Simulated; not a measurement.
Task: Valence configurations of Cn (all share [Rn]). Method: scalar-relativistic Kohn-Sham, r2SCAN, spin-polarised, spherical densities, finite nucleus; open shells are filled with parallel spins first (spin-orbit coupling, left out, can overturn this in heavy ions); meta-GGA in the generalised Kohn-Sham scheme; Fermi nuclear charge, rms radius 6.07 fm (estimated from 0.836 A^(1/3) + 0.57 fm); computed with a radial shooting solver on a logarithmic mesh with Libxc functionals. Order these by energy: 5f14 6d10 7s1.5 7p0.5; 5f13 6d10 7s2 7p1; 5f14 6d7.5 7s1 7p3.5; 5f14 6d7.5 7s2 7p2.5; 5f14 6d10 7s1 7p1; 5f14 6d9.5 7s2 7p0.5; 5f14 6d10 7s2; 5f13 6d7.5 7s1 7p4.5; 5f14 6d8.5 7s1 7p2.5; 5f14 6d7.5 7p4.5.

Result: From the lowest, in eV above it: 5f14 6d10 7s2 0.000; 5f14 6d9.5 7s2 7p0.5 4.133; 5f14 6d10 7s1.5 7p0.5 4.451; 5f14 6d10 7s1 7p1 8.665; 5f14 6d8.5 7s1 7p2.5 22.103; 5f14 6d7.5 7s2 7p2.5 23.783; 5f14 6d7.5 7s1 7p3.5 34.100; 5f14 6d7.5 7p4.5 49.311; 5f13 6d10 7s2 7p1 77.585; 5f13 6d7.5 7s1 7p4.5 122.59. A standard periodic table (an extrapolation for this element) lists [Rn] 5f14 6d10 7s2 as the ground configuration; this level of theory agrees among the configurations tried. The energies are those of spherical high-spin densities, not of single terms.

Run times: 10 timed runs behind this took 0.4 to 0.45 s of wall time each (median 0.42 s), on one thread (processor not recorded).
